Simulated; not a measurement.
Numerical settings for the berkelium ion Bk2+, [Rn] 5f9. All-electron calculation, Dirac Kohn-Sham, PBE, spin-unpolarised, spherical densities, point nucleus; open shells fill j = l - 1/2 first. Program: a radial shooting solver on a logarithmic mesh with Libxc functionals. The defaults (mesh step 0.008 in ln r, mesh end at 40 bohr or more with all orbitals vanishing there, Anderson mixing 0.5 over 9 steps, residual threshold near 1e-9 with the energy settled to 1e-9 hartree or 1e-11 of itself, here a cap of 51 iterations) give E = -32228.547 hartree and 5f7/2 at -16.560 eV in 15 iterations. Run on one thread of a shared host, so times are rough (Arm Neoverse V2): 0.2 s of CPU time, 0.2 s wall, 15 iterations on 2587 mesh points. One setting is changed at a time: mesh step in ln r 0.005; mesh step in ln r 0.003; mesh step in ln r 0.05; mesh end (bohr) 20; mesh end (bohr) 8; residual threshold 1e-13; residual threshold 1e-16; mixing 0.01; linear mixing, mixing 0.2; linear mixing, mixing 0.8; mixing history 20; iteration cap 2. Which runs fail to converge, and which converge to a wrong energy?

Answer. Not converged within the cap: residual threshold 1e-16; linear mixing, mixing 0.2; linear mixing, mixing 0.8; iteration cap 2. No run marked as converged misses the energy by more than 1 mhartree.
